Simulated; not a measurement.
Reactions of CH$_{5}$InS$_{2}$ (`[CH3][In]([SH])[SH]`).

Calculated with an electronic-structure code (gas phase, PBE0-D4/def2-TZVP geometries, no zero-point term in ΔE). CCSD(T)/CBS adds triple-zeta CCSD(T) − MP2 to the extrapolated MP2 energy (def2 sets, frozen cores). This one scheme is used for every species, atoms too. No spin–orbit coupling; open shells (•) take unrestricted orbitals. Spin–orbit coupling would lower the free atoms: a little for C, S; strongly for In. def2 core potentials past Kr. Bonds to In are less sure, by a few kJ/mol each and by 10 to 20 or more in all where they break to atoms, as the def2 sets lack core-valence functions. Each species was taken in one conformer, which may not be the lowest.

```csv
reaction,CCSD(T)/CBS(def2) (kJ/mol)
`[CH3][In]([SH])[SH]` + H₂ → `[SH][InH][SH]` + CH₄,-35
`[CH3][In]([SH])[SH]` + silanol → `[CH3][In]([SH])[SiH2]O` + H₂S,74
`[CH3][In]([SH])[SH]` + NH₃ → `[NH2][In]([SH])[SH]` + CH₄,-23
`[CH3][In]([SH])[SH]` + H–F → `[F][In]([SH])[SH]` + CH₄,?
`[CH3][In]([SH])[SH]` + H₂ → `[CH3][InH][SH]` + H₂S,81
`[CH3][In]([SH])[SH]` → C• + 5 H• + In• + 2 S•,2787
`[CH3][In]([SH])[SH]` → `[CH3]`• + `[SH][In][SH]`•,285
`[CH3][In]([SH])[SH]` + HCl → `[CH3][In]([SH])[Cl]` + H₂S,-32
`[CH3][In]([SH])[SH]` + H₂S → `[SH][In]([SH])[SH]` + CH₄,?
`[CH3][In]([SH])[SH]` → `[CH3][In][SH]`• + `[SH]`•,?
```

Problem. Fill in the missing values. (An estimate is asked.)

Solution. The calculation gave: `[CH3][In]([SH])[SH]` + H–F → `[F][In]([SH])[SH]` + CH₄: -71.0 kJ/mol; `[CH3][In]([SH])[SH]` + H₂S → `[SH][In]([SH])[SH]` + CH₄: -105.4 kJ/mol; `[CH3][In]([SH])[SH]` → `[CH3][In][SH]`• + `[SH]`•: +338.2 kJ/mol.

Largest T1 diagnostic: 0.018, for `[SH][In][SH]`•.

Wall-clock times of runs on species here (2 to 12 atoms): PBE0-D4/def2-TZVP relaxation (19 runs), 0.15 to 51 s each on 2 to 4 threads, plus one NVIDIA H100 GPU for one of the runs; PBE0-D4/def2-TZVP vibrational analysis (17 runs), 0.15 s to 2.8 min each on 2 to 4 threads. They ran on various AMD EPYC, Arm Neoverse and Intel Xeon processors (where recorded). Some hosts and some GPUs were shared, and the program was a development build.
